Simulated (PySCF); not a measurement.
[Co(NCH)4]2+ holds Co(II), d7, at total charge +2. The structure is a model geometry with rigid ligands and bond lengths from ionic radii, not a minimum; coordination tetrahedral, point group Td, metal–donor distances 2.04 Å.

Method (PySCF 2.14, density fitting): CASSCF(7,5) with orbitals averaged over all microstates of the shell, strongly contracted NEVPT2 on the averaged canonical orbitals; basis x2c-TZVPall on the metal, x2c-SVPall elsewhere; spin-free X2C; gas phase; spin-orbit coupling by state interaction with the mean-field operator over all roots.

CASSCF energies above the lowest CASSCF root:

| state | CASSCF / cm⁻¹ |
| --- | --- |
| 4A2 | 0 |
| 4T2 | 3671 |
| 4T1 | 6410 |
| 2E | 20368 |
| 2T1 | 20634 |
| 2A1 | 21492 |
| 4T1 | 22341 |
| 2T2 | 22718 |
| 2T1 | 26669 |
| 2T2 | 26939 |
| 2E | 28438 |
| 2T1 | 29445 |
| 2T1 | 30133 |
| 2T2 | 31592 |
| 2E | 33445 |
| 2A2 | 45246 |
| 2T2 | 46052 |
| 2T1 | 46893 |
| 2E | 69967 |
| 2T2 | 70796 |

Q: How does dynamic correlation (SC-NEVPT2) move these states?

A: 
| state | NEVPT2 / cm⁻¹ | shift / cm⁻¹ |
| --- | --- | --- |
| 4A2 | 0 | 0 |
| 4T2 | 4563 | +892 |
| 4T1 | 7908 | +1498 |
| 2E | 19057 | -1311 |
| 2T1 | 19411 | -1223 |
| 2A1 | 21013 | -479 |
| 4T1 | 20435 | -1906 |
| 2T2 | 22278 | -439 |
| 2T1 | 24864 | -1804 |
| 2T2 | 25352 | -1587 |
| 2E | 27038 | -1400 |
| 2T1 | 27795 | -1650 |
| 2T1 | 29620 | -513 |
| 2T2 | 30256 | -1336 |
| 2E | 33132 | -313 |
| 2A2 | 40720 | -4527 |
| 2T2 | 41604 | -4448 |
| 2T1 | 42840 | -4053 |
| 2E | 61910 | -8057 |
| 2T2 | 63154 | -7643 |

NEVPT2 lifts 4T2 from 3671 to 4563 cm⁻¹; on the d shell alone such lifts tend to overshoot. Gaps between spin states lean to high spin in this active space.

Time and hardware: the PySCF run behind this (13 atoms in its input) took 15 s of wall time on one thread of Arm Neoverse V2, with a peak memory of 0.44 GiB. The host was shared with other jobs.
